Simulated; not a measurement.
Reactions of `F[SiH](F)S[SiH2]Cl`.

Gas-phase electronic energies from the program, PBE0-D4/def2-TZVP geometries. CCSD(T)/CBS adds triple-zeta CCSD(T) − MP2 to the extrapolated MP2 energy (def2 sets, frozen cores). For Ge outer-core shells are correlated without core-valence functions, which leaves a few kJ/mol of doubt a bond. Scalar relativity is left out up to krypton. One conformer a species, not always the lowest.

(1) Order these by ΔE at CCSD(T)/CBS, lowest first. (An estimate is asked.)
A. `F[SiH](F)S[SiH2]Cl` + `B[N](C)[GeH3]` → `BN(C)[SiH2]Cl` + `F[SiH](F)[S][GeH3]`
B. `F[SiH](F)S[SiH2]Cl` + `O[SiH2]S` → `F[SiH](F)O[SiH2]S` + `S[SiH2]Cl`
C. `F[SiH](F)S[SiH2]Cl` + `CCN` → `CCN[SiH2]Cl` + `F[SiH](F)S`
D. `F[SiH](F)S[SiH2]Cl` + `C[SiH2][GeH3]` → `F[SiH](F)[GeH3]` + `C[SiH2]S[SiH2]Cl`
E. `F[SiH](F)S[SiH2]Cl` + `CC[SiH2]C` → `C[SiH2][SiH](F)F` + `CCS[SiH2]Cl`
F. `F[SiH](F)S[SiH2]Cl` + `C=CC(F)F` → `C=C[SiH2]S[SiH](F)F` + `FC(F)Cl`

Largest T1 diagnostic: 0.013, for `B[N](C)[GeH3]`.

## Answers

(1) B (-16.9 kcal/mol), A (-9.3 kcal/mol), C (-1.0 kcal/mol), D (+3.3 kcal/mol), E (+27.6 kcal/mol), F (+30.1 kcal/mol).

Wall times of runs on species here: PBE0-D4/def2-TZVP vibrational analysis (14 runs), 28 s to 3.1 min each. They ran on 2 to 4 threads of various AMD EPYC, Arm Neoverse and Intel Xeon processors (where recorded), plus one NVIDIA H100 GPU for one of the runs. Some shared hosts and GPUs; development build.
